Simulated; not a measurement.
Computed with an electronic-structure code on PBE0-D4/def2-TZVP structures; ΔE is electronic, products minus reactants. CCSD(T)/CBS adds triple-zeta CCSD(T) − MP2 to the extrapolated MP2 energy (def2 sets, frozen cores). This one scheme is used for every species. Functionals use def2-TZVPP. B3LYP here is the variant with VWN-RPA as its local correlation; programs differ in this. Elements past krypton have def2 core potentials. For Sb outer-core shells are correlated without core-valence functions, which leaves a few kJ/mol of doubt a bond. Each species was taken in one conformer, which may not be the lowest.

Consider the hydrogenolysis of the Sb–C bond: `[CH3][Sb]([CH3])[OH]` + H₂ → `[CH3][SbH][OH]` + CH₄.

Problem. Is it downhill or uphill in electronic energy at CCSD(T)/CBS, and by how much? (Estimate.)

Solution. The program gave: Downhill: ΔE = -29.0 kJ/mol.

Problem. What do these levels give: B3LYP-D4, ωB97X-V, ωB97M-V, r2SCAN, PBE0, SCS-MP2/def2-TZVPP, CCSD(T)/def2-TZVPP, HF/def2-QZVPP, MP2/def2-QZVPP, HF/CBS(def2), MP2/CBS(def2), CCSD/CBS(def2)? (Best estimate.)

Solution. The calculation gave: B3LYP-D4 -38.4, ωB97X-V -38.4, ωB97M-V -36.7, r2SCAN -37.3, PBE0 -43.6, SCS-MP2/def2-TZVPP -33.1, CCSD(T)/def2-TZVPP -34.7, HF/def2-QZVPP -60.6, MP2/def2-QZVPP -22.7, HF/CBS(def2) -60.5, MP2/CBS(def2) -20.5, CCSD/CBS(def2) -34.2 kJ/mol.

Largest T1 diagnostic among the species: 0.013.

The D4 term adds +9.8 kJ/mol with B3LYP and +5.4 kJ/mol with PBE0; it sums over pairs of atoms, weighted by their polarisabilities, and B3LYP, whose exchange is more repulsive, gets the larger term. From PBE to PBE0 (25 % exact exchange), in def2-TZVPP and without D4, ΔE moves by −3.3 kJ/mol. In def2-TZVPP, CCSD(T) changes the Hartree–Fock value by +26.4 kJ/mol (the triples alone add +5.1 kJ/mol) and MP2 changes it by +35.0 kJ/mol.

Wall-clock times of runs on species here (2 to 11 atoms): B97M-V/def2-TZVPP single point (3 runs), 0.15 to 9 s each on 2 threads; B3LYP-D4/def2-TZVPP single point (4 runs), 0.1 to 3.4 s each on 2 to 4 threads; wB97M-V/def2-TZVPP single point (4 runs), 0.15 to 10 s each on 2 to 4 threads; CCSD(T)/def2-TZVPP single point (4 runs), 0.1 s to 2.6 min each on 2 to 4 threads. The processor was Arm Neoverse V2 (where recorded). Some hosts were shared with other jobs. The program was a development build.
